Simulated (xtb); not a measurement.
xtb input (GFN2-xTB):

```bash
xtb mol.xyz --gfn 2 --sp --chrg 1 --uhf 4
```
mol.xyz:
```
3

Mn     0.00000000     0.00000000     0.00000000
F     -0.00000000    -0.00000000    -1.79756774
F      0.00000000     0.00000000     1.79756774
```

Output:

```
           -------------------------------------------------
          |                Calculation Setup                |
           -------------------------------------------------

           -------------------------------------------------
          |                 G F N 2 - x T B                 |
           -------------------------------------------------

        Reference                      10.1021/acs.jctc.8b01176
      * Hamiltonian:
        H0-scaling (s, p, d)           1.850000    2.230000    2.230000
        zeta-weighting                 0.500000
      * Dispersion:
        s8                             2.700000
        a1                             0.520000
        a2                             5.000000
        s9                             5.000000
      * Repulsion:
        kExp                           1.500000    1.000000
        rExp                           1.000000
      * Coulomb:
        alpha                          2.000000
        third order                    shell-resolved
        anisotropic                    true
        a3                             3.000000
        a5                             4.000000
        cn-shift                       1.200000
        cn-exp                         4.000000
        max-rad                        5.000000

          ...................................................
          :                      SETUP                      :
          :.................................................:
          :  # basis functions                  18          :
          :  # atomic orbitals                  17          :
          :  # shells                            7          :
          :  # electrons                        20          :
          :  max. iterations                   250          :
          :  Hamiltonian                  GFN2-xTB          :
          :  restarted?                      false          :
          :  GBSA solvation                  false          :
          :  PC potential                    false          :
          :  electronic temp.          300.0000000     K    :
          :  accuracy                    1.0000000          :
          :  -> integral cutoff          0.2500000E+02      :
          :  -> integral neglect         0.1000000E-07      :
          :  -> SCF convergence          0.1000000E-05 Eh   :
          :  -> wf. convergence          0.1000000E-03 e    :
          :  Broyden damping             0.4000000          :
          :  net charge                          1          :
          :  unpaired electrons                  4          :
          ...................................................

 iter      E             dE          RMSdq      gap      omega  full diag
   1    -11.6993354 -0.116993E+02  0.298E+01    0.62       0.0  T
   2    -11.7184908 -0.191554E-01  0.135E+01    0.10       1.0  T
   3    -11.7228437 -0.435298E-02  0.109E+01    0.00       1.0  T
   4    -11.7283370 -0.549325E-02  0.380E+00    0.00       1.0  T
   5    -11.7224186  0.591839E-02  0.591E+00    0.04       1.0  T
   6    -11.7290436 -0.662499E-02  0.179E+00    0.00       1.0  T
   7    -11.7291550 -0.111445E-03  0.129E+00    0.00       1.0  T
   8    -11.7291934 -0.383381E-04  0.677E-01    0.00       1.0  T
   9    -11.7292122 -0.187871E-04  0.211E-01    0.00       1.0  T
  10    -11.7292134 -0.120770E-05  0.130E-01    0.00       1.0  T
  11    -11.7292140 -0.668060E-06  0.356E-02    0.00       1.6  T
  12    -11.7292141 -0.535502E-07  0.251E-03    0.00      23.0  T
  13    -11.7292141 -0.252440E-09  0.223E-04    0.00     259.0  T
  14    -11.7292141 -0.159162E-11  0.343E-05    0.00    1682.6  T

   *** convergence criteria satisfied after 14 iterations ***

         #    Occupation            Energy/Eh            Energy/eV
      -------------------------------------------------------------
         1        2.0000           -1.0679433             -29.0602
       ...           ...                  ...                  ...
         6        2.0000           -0.7656083             -20.8333
         7        2.0000           -0.7656083             -20.8333
         8        1.9999           -0.7639958             -20.7894
         9        1.0001           -0.7465939             -20.3159
        10        1.0001           -0.7465939             -20.3159
        11        0.9648           -0.7005871             -19.0639
        12        0.5176           -0.6975098             -18.9802 (HOMO)
        13        0.5176           -0.6975098             -18.9802 (LUMO)
        14                         -0.3534640              -9.6182
        15                         -0.3534640              -9.6182
        16                         -0.1297152              -3.5297
        17                          0.5890873              16.0299
      -------------------------------------------------------------
                  HL-Gap            0.0000000 Eh            0.0000 eV
             Fermi-level           -0.7264513 Eh          -19.7677 eV

 SCC (total)                   0 d,  0 h,  0 min,  0.006 sec
 SCC setup                      ...        0 min,  0.000 sec (  3.684%)
 Dispersion                     ...        0 min,  0.000 sec (  0.866%)
 classical contributions        ...        0 min,  0.000 sec (  0.789%)
 integral evaluation            ...        0 min,  0.001 sec ( 13.262%)
 iterations                     ...        0 min,  0.004 sec ( 63.437%)
 molecular gradient             ...        0 min,  0.001 sec ( 15.063%)
 printout                       ...        0 min,  0.000 sec (  2.384%)

         :::::::::::::::::::::::::::::::::::::::::::::::::::::
         ::                     SUMMARY                     ::
         :::::::::::::::::::::::::::::::::::::::::::::::::::::
         :: total energy             -11.725972280400 Eh    ::
         :: gradient norm              0.092779055461 Eh/a0 ::
         :: HOMO-LUMO gap              0.000000000000 eV    ::
         ::.................................................::
         :: SCC energy               -11.729214109120 Eh    ::
         :: -> isotropic ES            0.178545909161 Eh    ::
         :: -> anisotropic ES          0.001932011502 Eh    ::
         :: -> anisotropic XC          0.015971015714 Eh    ::
         :: -> dispersion             -0.000369685300 Eh    ::
         :: repulsion energy           0.003241828720 Eh    ::
         :: add. restraining           0.000000000000 Eh    ::
         :: total charge               1.000000000797 e     ::
         :::::::::::::::::::::::::::::::::::::::::::::::::::::

           -------------------------------------------------
          |                Property Printout                |
           -------------------------------------------------

    * Orbital Energies and Occupations

         #    Occupation            Energy/Eh            Energy/eV
      -------------------------------------------------------------
         1        2.0000           -1.0679433             -29.0602
         2        2.0000           -1.0649121             -28.9777
         3        2.0000           -0.7719455             -21.0057
         4        2.0000           -0.7675666             -20.8866
         5        2.0000           -0.7675666             -20.8866
         6        2.0000           -0.7656083             -20.8333
         7        2.0000           -0.7656083             -20.8333
         8        1.9999           -0.7639958             -20.7894
         9        1.0001           -0.7465939             -20.3159
        10        1.0001           -0.7465939             -20.3159
        11        0.9648           -0.7005871             -19.0639
        12        0.5176           -0.6975098             -18.9802 (HOMO)
Note: The following floating-point exceptions are signalling: IEEE_DENORMAL
normal termination of xtb
        13        0.5176           -0.6975098             -18.9802 (LUMO)
        14                         -0.3534640              -9.6182
        15                         -0.3534640              -9.6182
        16                         -0.1297152              -3.5297
        17                          0.5890873              16.0299
      -------------------------------------------------------------
                  HL-Gap            0.0000000 Eh            0.0000 eV
             Fermi-level           -0.7264513 Eh          -19.7677 eV

     #   Z          covCN         q      C6AA      α(0)
     1  25 Mn       1.315     1.470    49.807    17.763
     2   9 F        0.657    -0.235    11.626     4.025
     3   9 F        0.657    -0.235    11.626     4.025

 Mol. C6AA /au·bohr⁶  :        167.405754
 Mol. C8AA /au·bohr⁸  :       8787.645713
 Mol. α(0) /au        :         25.812569

Wiberg/Mayer (AO) data.
largest (>0.10) Wiberg bond orders for each atom

 ---------------------------------------------------------------------------
     #   Z sym  total        # sym  WBO       # sym  WBO       # sym  WBO
 ---------------------------------------------------------------------------
     1  25 Mn   2.421 --     2 F    1.210     3 F    1.210
     2   9 F    1.241 --     1 Mn   1.210
     3   9 F    1.241 --     1 Mn   1.210
 ---------------------------------------------------------------------------

Topologies differ in total number of bonds
Writing topology from bond orders to xtbtopo.mol

molecular dipole:
                 x           y           z       tot (Debye)
 q only:        0.000       0.000      -0.000
   full:        0.000      -0.000      -0.000       0.000
molecular quadrupole (traceless):
                xx          xy          yy          xz          yz          zz
 q only:        2.712       0.000       2.712       0.000       0.000      -5.424
  q+dip:        2.650       0.000       2.650      -0.000      -0.000      -5.300
   full:        3.820      -0.000       3.820      -0.000      -0.000      -7.640

           -------------------------------------------------
          | TOTAL ENERGY              -11.725972280400 Eh   |
          | GRADIENT NORM               0.092779055461 Eh/α |
          | HOMO-LUMO GAP               0.000000000000 eV   |
           -------------------------------------------------

------------------------------------------------------------------------
------------------------------------------------------------------------
 total:
 SCF:
```
